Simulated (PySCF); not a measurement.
Compound: C₂H₁₀O₂Si₃.
Geometry (PBE0-D3(BJ)/def2-SVP, Å), atoms numbered from 1 in this order:
```
atom  x, y, z in Å
C1    -2.8123   -0.4564    0.7700
C2    -1.4508   -0.3122    0.1545
O3    -0.6102   -1.1860    0.2357
Si4   -0.9162    1.2770   -0.8137
O5     0.6256    0.9882   -1.3079
Si6    1.8400   -0.1656   -1.2092
Si7    2.6550   -0.3603    0.9827
H8    -2.8974   -1.4217    1.2885
H9    -2.9937    0.3698    1.4772
H10   -3.5860   -0.3797   -0.0119
H11   -1.8263    1.5006   -1.9755
H12   -0.9820    2.4613    0.0937
H13    1.4049   -1.4727   -1.7823
H14    2.9503    0.3544   -2.0672
H15    1.5792   -0.6493    1.9772
H16    3.3269    0.9195    1.3762
H17    3.6764   -1.4541    1.0403
```

The closed-shell ground state was solved at several levels (PySCF, density fitting, gas phase, non-relativistic).

```
            level  basis functions  HOMO (eV)  LUMO (eV)  gap (eV)  dipole (D)
wB97X-D/def2-SVPD              238      -9.01       0.36      9.37        3.07
      HF/pcSseg-1              190     -10.44       2.83     13.27        3.34
```

Task: Estimate the row for PBE0/pcSseg-1, a basis of 190 functions; the other rows only guide the guess.

Result: HOMO -7.15 eV, LUMO -1.39 eV, gap 5.76 eV, dipole 3.00 D.

Task: Over all these levels, which gives the widest orbital gap and which the narrowest?

Result: HF/pcSseg-1 (Hartree–Fock, all exact exchange) has the widest, 13.27 eV, and PBE0/pcSseg-1 (global hybrid, 25 % exact exchange) the narrowest, 5.76 eV. The two share the basis. From the narrowest to the widest the HOMO moves by -3.29 eV and the LUMO by +4.22 eV. The HOMO need not be the same orbital at Hartree–Fock and at DFT levels.

Task: How far do the dipole and the HOMO energy spread over the levels?

Result: The dipole runs from 3.00 to 3.34 D (mean 3.13 D) and the HOMO from -10.44 to -7.15 eV.

One conformer stands for the species.

Wall time of the runs with 17 atoms in the input: HF/pcSseg-1 NMR shielding, 15 s; PBE0/pcSseg-1 NMR shielding, 33 s; TDDFT wB97X-D/def2-SVPD, 3.4 min. They ran on one thread of Arm Neoverse V2. Each time covers all that its run computed. The hosts were shared, so the times are rough.
